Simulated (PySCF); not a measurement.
Job file and geometry (Å, from GFN2-xTB) of an NMR shielding run on `C[S@@+]([AlH3-])CC[SiH3]`, C3H13AlSSi, GIAO PBE0/pcSseg-1 NMR shielding, non-relativistic, gas phase (PySCF); density fitting, a coarse starting grid and PySCF grid level 2 are the driver's defaults:

```
$ OMP_NUM_THREADS=1 python probes_run.py task.json out

{"job": {"kind": "nmr", "xc": "PBE0", "basis": "pcSseg-1"}, "charge": 0, "multiplicity": 1}
C     -1.965324     1.843655    -0.007625
S     -1.071335     0.821199     1.188758
Al    -2.060672    -1.219751     0.230249
C      0.547729     0.655184     0.330308
C      1.218569    -0.644621     0.707271
Si     2.890967    -0.869630    -0.177187
H     -2.877463     2.178144     0.477215
H     -2.211518     1.244050    -0.887507
H     -1.350612     2.697737    -0.274983
H     -1.339481    -1.077302    -1.169308
H     -1.551152    -2.255716     1.287488
H     -3.531377    -0.679988     0.307575
H      0.339532     0.691615    -0.738871
H      1.145585     1.521138     0.616409
H      0.547902    -1.469563     0.437954
H      1.347763    -0.684376     1.790090
H      3.745485     0.274647     0.152841
H      2.667435    -0.902907    -1.622355
H      3.498161    -2.114263     0.285559
```

Task: Write the output of this run.

Result: 
```
coarse grid: 16192 points
cycle   1  E = -1051.5813856335  dE =  9.801e-02  |g| = 3.067e-01  |ddm| = 3.719e+00
cycle   2  E = -1051.5869675301  dE = -5.582e-03  |g| = 2.886e-01  |ddm| = 5.974e-01
cycle   3  E = -1051.6075884203  dE = -2.062e-02  |g| = 5.255e-02  |ddm| = 2.939e-01
cycle   4  E = -1051.6082967251  dE = -7.083e-04  |g| = 1.444e-02  |ddm| = 6.874e-02
cycle   5  E = -1051.6083466863  dE = -4.996e-05  |g| = 5.750e-03  |ddm| = 2.092e-02
cycle   6  E = -1051.6083550031  dE = -8.317e-06  |g| = 1.042e-03  |ddm| = 5.385e-03
final grid: 139024 points
cycle   7  E = -1051.6453239518  dE = -3.504e-05  |g| = 8.219e-03  |ddm| = 3.411e-02
cycle   8  E = -1051.6453138006  dE =  1.015e-05  |g| = 1.033e-02  |ddm| = 1.514e-02
cycle   9  E = -1051.6453405010  dE = -2.670e-05  |g| = 5.238e-04  |ddm| = 9.076e-03
cycle  10  E = -1051.6453405668  dE = -6.587e-08  |g| = 1.949e-04  |ddm| = 8.376e-04
cycle  11  E = -1051.6453405761  dE = -9.265e-09  |g| = 6.434e-05  |ddm| = 2.264e-04
cycle  12  E = -1051.6453405771  dE = -1.038e-09  |g| = 1.128e-05  |ddm| = 7.432e-05
cycle  13  E = -1051.6453405772  dE = -3.729e-11  |g| = 3.737e-06  |ddm| = 1.686e-05
converged SCF energy = -1051.6453405772

GIAO shielding tensors (ppm)
atom      isotropic    diamagn.    paramagn.     s11        s22        s33       span
  0 C      158.793     252.930     -94.137    142.427    149.548    184.404     41.978
  1 S      579.325    1059.695    -480.370    415.745    536.776    785.453    369.708
  2 Al     410.116     795.698    -385.582    389.747    413.267    427.333     37.586
  3 C      141.263     255.676    -114.413    109.245    141.445    173.099     63.853
  4 C      175.302     254.087     -78.785    166.937    173.459    185.511     18.574
  5 Si     420.085     879.228    -459.143    393.304    401.391    465.559     72.255
  6 H       29.413      29.368       0.045     24.572     25.583     38.085     13.513
  7 H       28.957      31.094      -2.137     23.860     28.718     34.293     10.433
  8 H       29.632      30.664      -1.032     24.300     27.254     37.343     13.043
  9 H       27.885      31.128      -3.243     24.987     27.856     30.811      5.824
 10 H       27.290      29.885      -2.596     23.799     26.148     31.923      8.123
 11 H       27.700      30.130      -2.430     24.049     26.587     32.463      8.414
 12 H       29.649      35.385      -5.736     24.582     30.887     33.479      8.896
 13 H       28.590      33.534      -4.944     22.434     28.954     34.382     11.949
 14 H       29.465      32.864      -3.399     22.744     30.176     35.474     12.731
 15 H       30.850      31.973      -1.123     25.586     30.286     36.677     11.091
 16 H       27.953      28.556      -0.603     24.298     26.311     33.249      8.951
 17 H       27.896      28.692      -0.796     24.210     26.682     32.796      8.586
 18 H       27.700      27.962      -0.262     24.109     25.284     33.708      9.599
```

Size and cost of the density-fitted run: 188 basis functions, 85 s wall time on 1 thread of an Intel Xeon, shared host; peak memory 0.85 GiB.
